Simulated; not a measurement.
Results of a calculation; reference values are marked as such.
All-electron atom: Og in [Rn] 5f14 6d10 7s2 7p6 (a chosen configuration; the ground configuration is not known). Level of theory: scalar-relativistic Kohn-Sham, LDA (Slater exchange, Perdew-Wang correlation), spin-unpolarised, spherical densities, finite nucleus; Fermi nuclear charge, rms radius 6.14 fm (estimated from 0.836 A^(1/3) + 0.57 fm); hard spherical wall at 2.5 bohr (a radial shooting solver on a logarithmic mesh with Libxc functionals).

Normalised radial functions P(r) = r R(r), r in bohr:

| r | 6p | 6d | 7s |
|---|---|---|---|
| 0.0006441 | 0.0044 | 0.0000 | 0.0846 |
| 0.0007379 | 0.0054 | 0.0000 | 0.0896 |
| 0.0008454 | 0.0066 | 0.0000 | 0.0945 |
| 0.0009686 | 0.0081 | 0.0000 | 0.0993 |
| 0.001119 | 0.0100 | 0.0001 | 0.1043 |
| 0.001282 | 0.0122 | 0.0001 | 0.1086 |
| 0.001468 | 0.0149 | 0.0001 | 0.1124 |
| 0.001682 | 0.0182 | 0.0002 | 0.1156 |
| 0.001927 | 0.0221 | 0.0003 | 0.1180 |
| 0.002226 | 0.0272 | 0.0004 | 0.1193 |
| 0.00255 | 0.0330 | 0.0005 | 0.1192 |
| 0.002921 | 0.0400 | 0.0007 | 0.1173 |
| 0.003347 | 0.0483 | 0.0010 | 0.1135 |
| 0.003865 | 0.0587 | 0.0015 | 0.1067 |
| 0.004428 | 0.0704 | 0.0021 | 0.0975 |
| 0.005074 | 0.0841 | 0.0029 | 0.0851 |
| 0.005813 | 0.0998 | 0.0041 | 0.0693 |
| 0.00666 | 0.1176 | 0.0058 | 0.0499 |
| 0.007691 | 0.1388 | 0.0082 | 0.0255 |
| 0.008811 | 0.1608 | 0.0113 | -0.0011 |
| 0.0101 | 0.1840 | 0.0156 | -0.0304 |
| 0.01157 | 0.2076 | 0.0215 | -0.0613 |
| 0.01336 | 0.2315 | 0.0298 | -0.0940 |
| 0.0153 | 0.2509 | 0.0402 | -0.1225 |
| 0.01753 | 0.2646 | 0.0537 | -0.1456 |
| 0.02009 | 0.2694 | 0.0709 | -0.1601 |
| 0.02301 | 0.2615 | 0.0923 | -0.1622 |
| 0.02658 | 0.2352 | 0.1198 | -0.1474 |
| 0.03045 | 0.1901 | 0.1502 | -0.1150 |
| 0.03488 | 0.1234 | 0.1838 | -0.0644 |
| 0.03997 | 0.0362 | 0.2187 | 0.0014 |
| 0.04616 | -0.0728 | 0.2529 | 0.0802 |
| 0.05288 | -0.1808 | 0.2772 | 0.1515 |
| 0.06058 | -0.2777 | 0.2870 | 0.2051 |
| 0.06941 | -0.3436 | 0.2746 | 0.2254 |
| 0.07952 | -0.3578 | 0.2331 | 0.1998 |
| 0.09184 | -0.2985 | 0.1526 | 0.1181 |
| 0.1052 | -0.1682 | 0.0437 | -0.0015 |
| 0.1205 | 0.0197 | -0.0872 | -0.1372 |
| 0.1381 | 0.2287 | -0.2207 | -0.2515 |
| 0.1595 | 0.4126 | -0.3340 | -0.3035 |
| 0.1827 | 0.4889 | -0.3822 | -0.2564 |
| 0.2094 | 0.4259 | -0.3476 | -0.1134 |
| 0.2399 | 0.2175 | -0.2213 | 0.0910 |
| 0.2748 | -0.0930 | -0.0188 | 0.2902 |
| 0.3174 | -0.4332 | 0.2315 | 0.4079 |
| 0.3636 | -0.6492 | 0.4368 | 0.3693 |
| 0.4166 | -0.6703 | 0.5466 | 0.1770 |
| 0.4773 | -0.4643 | 0.5162 | -0.1143 |
| 0.5512 | -0.0471 | 0.3226 | -0.4177 |
| 0.6315 | 0.4258 | 0.0220 | -0.5849 |
| 0.7235 | 0.8494 | -0.3289 | -0.5616 |
| 0.8289 | 1.1256 | -0.6577 | -0.3389 |
| 0.9496 | 1.2118 | -0.9038 | 0.0279 |
| 1.097 | 1.1154 | -1.0366 | 0.4652 |
| 1.256 | 0.9096 | -1.0380 | 0.8160 |
| 1.439 | 0.6646 | -0.9396 | 1.0258 |
| 1.649 | 0.4359 | -0.7703 | 1.0521 |
| 1.905 | 0.2425 | -0.5397 | 0.8671 |
| 2.182 | 0.1076 | -0.2861 | 0.5043 |
| 2.5 | 0.0000 | 0.0000 | 0.0000 |

6p: eigenvalue -71.877 eV, 4 radial nodes at r = 0.0420, 0.119, 0.265, 0.559 bohr, <r> = 1.02 bohr, 90 % of the charge inside 1.44 bohr. 6d: eigenvalue 1.605 eV, 3 radial nodes at r = 0.110, 0.278, 0.637 bohr, <r> = 1.27 bohr, 90 % of the charge inside 1.78 bohr. 7s: eigenvalue 12.893 eV, 6 radial nodes at r = 0.00876, 0.0399, 0.105, 0.226, 0.454, 0.941 bohr, <r> = 1.51 bohr, 90 % of the charge inside 2.00 bohr.

Timing: the calculation behind this took 0.17 s (wall time) on one thread (processor not recorded).
